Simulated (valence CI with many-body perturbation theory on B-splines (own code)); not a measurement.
**E1 transitions of Bh76+**

Computed by relativistic CI+MBPT: three valence electrons over a frozen Dirac-Fock core [Ar] 3d10, radial functions for each j: 11 s, 11 p, 9 d, 7 f, 5 g, 2 h, 1 i, with the one-electron correlation potential Σ1, the two-electron term Σ2, the three-electron term Σ3, Breit, model QED; selected CI, second order for the rest (own B-spline code, finite nucleus).

No measured spectrum was set against this ion. As an estimate, large intervals hold to a few tenths of a per cent, small ones and those within an open d or f shell to about a per cent.

Lines 151 to 200 of 281 in falling wavelength, among levels below 2306.3 eV, chosen from the strongest by gf and those to the six lowest levels. Wavelengths and rates use the calculated energies. Electric multipoles are in the length gauge, E1 and E2 with the static RPA response of the core. Weak lines are less certain than strong ones. Lines between different terms over intervals too small for the method are left out, as are lines whose strength nearly cancels. The highest levels of a list are the least certain.

Levels are named by their leading jj configuration (3d3/2^4 stands for four electrons in 3d with j = 3/2), which in mixed levels can hold well under half, so a name can repeat and another be missing. Letters in brackets count levels of one name in rising energy.

| λ vac (nm) | Upper | Lower | A (s⁻¹) | S (a.u.) |
| --- | --- | --- | --- | --- |
| 1.331 | (4p1/2 4p3/2 4d3/2) J=3/2 [a] | (4s 4p1/2 4d3/2) J=5/2 | 3.14e+12 | 1.46e-02 |
| 1.331 | (4p1/2 4p3/2 4d5/2) J=7/2 [a] | (4s 4p1/2 4d5/2) J=5/2 [a] | 1.24e+13 | 1.15e-01 |
| 1.330 | (4s 4p3/2 4d5/2) J=7/2 [b] | (4s^2 4d5/2) J=5/2 | 1.82e+13 | 1.69e-01 |
| 1.330 | (4p1/2 4p3/2 4d5/2) J=5/2 [a] | (4s 4p1/2 4d5/2) J=7/2 | 2.65e+12 | 1.85e-02 |
| 1.328 | (4p1/2 4p3/2 4d3/2) J=3/2 [b] | (4s 4p1/2 4d3/2) J=3/2 [b] | 3.40e+12 | 1.57e-02 |
| 1.326 | (4p1/2 4p3/2 4d3/2) J=5/2 [b] | (4s 4p1/2 4d3/2) J=3/2 [b] | 1.43e+13 | 9.87e-02 |
| 1.326 | (4p1/2 4p3/2 4d5/2) J=5/2 [b] | (4s 4p1/2 4d5/2) J=3/2 | 4.85e+12 | 3.35e-02 |
| 1.325 | (4s 4p3/2 4d3/2) J=3/2 [b] | (4s^2 4d3/2) J=3/2 | 1.39e+13 | 6.36e-02 |
| 1.324 | (4p1/2 4p3/2^2) J=1/2 | (4s 4p1/2 4p3/2) J=1/2 | 5.13e+12 | 1.17e-02 |
| 1.322 | (4p1/2 4p3/2 4d5/2) J=7/2 [b] | (4s 4p1/2 4d5/2) J=5/2 [b] | 3.90e+12 | 3.55e-02 |
| 1.322 | (4p1/2 4p3/2 4d3/2) J=3/2 [b] | (4s 4p1/2 4d3/2) J=1/2 | 4.89e+12 | 2.23e-02 |
| 1.321 | (4p1/2 4p3/2 4d3/2) J=7/2 | (4s 4p1/2 4d3/2) J=5/2 | 1.47e+13 | 1.34e-01 |
| 1.320 | (4p1/2 4p3/2^2) J=1/2 | (4s 4p1/2 4p3/2) J=3/2 [b] | 1.64e+13 | 3.72e-02 |
| 1.318 | (4p1/2^2 4p3/2) J=3/2 | (4s 4p1/2^2) J=1/2 | 8.06e+12 | 3.65e-02 |
| 1.318 | (4p1/2 4p3/2 4d3/2) J=1/2 [b] | (4s 4p1/2 4d3/2) J=1/2 | 8.44e+12 | 1.90e-02 |
| 1.317 | (4s 4p1/2 4p3/2) J=3/2 [b] | (4s^2 4p1/2) J=1/2 | 1.20e+13 | 5.41e-02 |
| 1.316 | (4p1/2 4p3/2 4d3/2) J=5/2 [a] | (4s 4p1/2 4d3/2) J=3/2 [a] | 5.84e+12 | 3.94e-02 |
| 1.316 | (4s 4p3/2 4d3/2) J=5/2 [b] | (4s^2 4d3/2) J=3/2 | 2.89e+13 | 1.95e-01 |
| 1.316 | (4p1/2 4p3/2^2) J=3/2 | (4s 4p1/2 4p3/2) J=5/2 | 1.88e+12 | 8.47e-03 |
| 1.316 | (4p1/2 4p3/2 4d5/2) J=1/2 | (4s 4p1/2 4d5/2) J=3/2 | 8.80e+12 | 1.98e-02 |
| 1.316 | (4p1/2 4p3/2 4d5/2) J=3/2 [a] | (4s 4p1/2 4d5/2) J=5/2 [a] | 3.91e+12 | 1.76e-02 |
| 1.314 | (4s 4p3/2^2) J=1/2 | (4s^2 4p3/2) J=3/2 | 1.51e+13 | 3.37e-02 |
| 1.313 | (4p1/2 4p3/2 4d5/2) J=3/2 [b] | (4s 4p1/2 4d5/2) J=5/2 [b] | 1.01e+13 | 4.52e-02 |
| 1.313 | (4s 4p1/2 4p3/2) J=1/2 | (4s^2 4p1/2) J=1/2 | 2.10e+13 | 4.68e-02 |
| 1.313 | (4p1/2 4p3/2 4d5/2) J=5/2 [a] | (4s 4p1/2 4d5/2) J=5/2 [a] | 1.06e+12 | 7.08e-03 |
| 1.312 | (4s 4p3/2 4d3/2) J=1/2 [b] | (4s^2 4d3/2) J=3/2 | 2.31e+13 | 5.15e-02 |
| 1.312 | (4p1/2 4p3/2^2) J=5/2 | (4s 4p1/2 4p3/2) J=5/2 | 8.33e+12 | 5.57e-02 |
| 1.311 | (4p1/2 4p3/2 4d3/2) J=3/2 [a] | (4s 4p1/2 4d3/2) J=3/2 [a] | 9.95e+12 | 4.42e-02 |
| 1.310 | (4s 4p3/2 4d5/2) J=3/2 [b] | (4s^2 4d5/2) J=5/2 | 1.85e+13 | 8.22e-02 |
| 1.310 | (4p1/2 4p3/2 4d3/2) J=1/2 [a] | (4s 4p1/2 4d3/2) J=3/2 [a] | 1.50e+13 | 3.32e-02 |
| 1.308 | (4p1/2 4p3/2 4d5/2) J=7/2 [b] | (4s 4p1/2 4d5/2) J=7/2 | 5.13e+12 | 4.54e-02 |
| 1.306 | (4s 4p3/2^2) J=3/2 | (4s^2 4p3/2) J=3/2 | 3.07e+13 | 1.35e-01 |
| 1.306 | (4s 4p1/2 4f7/2) J=5/2 | (4s^2 4p3/2) J=3/2 | 4.09e+08 | 2.69e-06 |
| 1.303 | (4s 4p3/2 4d5/2) J=5/2 [b] | (4s^2 4d5/2) J=5/2 | 1.73e+13 | 1.14e-01 |
| 1.295 | (4p1/2 4p3/2^2) J=3/2 | (4s 4p1/2 4p3/2) J=3/2 [a] | 1.36e+13 | 5.82e-02 |
| 1.293 | (4p1/2 4p3/2 4d5/2) J=5/2 [b] | (4s 4p1/2 4d5/2) J=5/2 [a] | 7.08e+12 | 4.53e-02 |
| 1.291 | (4p1/2 4p3/2^2) J=5/2 | (4s 4p1/2 4p3/2) J=3/2 [a] | 6.17e+10 | 3.93e-04 |
| 1.289 | (4p1/2 4p3/2 4d3/2) J=5/2 [b] | (4s 4p1/2 4d3/2) J=5/2 | 1.00e+12 | 6.37e-03 |
| 1.285 | (4p1/2^2 4f7/2) J=7/2 | (4s 4p1/2 4p3/2) J=5/2 | 6.49e+06 | 5.44e-08 |
| 1.283 | (4p1/2 4p3/2 4d5/2) J=3/2 [b] | (4s 4p1/2 4d5/2) J=5/2 [a] | 1.48e+12 | 6.18e-03 |
| 1.274 | (4p1/2 4p3/2^2) J=1/2 | (4s 4p1/2 4p3/2) J=3/2 [a] | 9.96e+11 | 2.03e-03 |
| 1.270 | (4p1/2 4p3/2 4d3/2) J=5/2 [b] | (4s 4p1/2 4d3/2) J=3/2 [a] | 1.66e+12 | 1.01e-02 |
| 1.259 | (4s 4p1/2 4d3/2) J=3/2 [a] | (4s 4p1/2^2) J=1/2 | 7.86e+11 | 3.09e-03 |
| 1.252 | (4p1/2 4p3/2 4d3/2) J=3/2 [a] | (4p1/2^2 4p3/2) J=3/2 | 1.55e+12 | 6.01e-03 |
| 1.252 | (4s 4p3/2 4d3/2) J=3/2 [a] | (4s 4p1/2 4p3/2) J=3/2 [b] | 6.66e+10 | 2.58e-04 |
| 1.251 | (4s 4p3/2 4d3/2) J=1/2 [a] | (4s 4p1/2 4p3/2) J=3/2 [b] | 9.31e+11 | 1.80e-03 |
| 1.250 | (4s 4p3/2 4d3/2) J=5/2 [a] | (4s 4p1/2 4p3/2) J=3/2 [b] | 7.25e+11 | 4.19e-03 |
| 1.246 | (4s 4d3/2^2) J=3/2 | (4s 4p1/2 4d3/2) J=3/2 [b] | 1.04e+12 | 3.99e-03 |
| 1.240 | (4s 4d3/2^2) J=3/2 | (4s 4p1/2 4d3/2) J=1/2 | 1.80e+13 | 6.76e-02 |
| 1.232 | (4s 4d3/2^2) J=5/2 | (4s 4p1/2 4d3/2) J=3/2 [b] | 2.54e+13 | 1.40e-01 |

Run time: the run behind this needed 97 s of wall time on one thread of Arm Neoverse V2. The host was shared, so the time is rough.
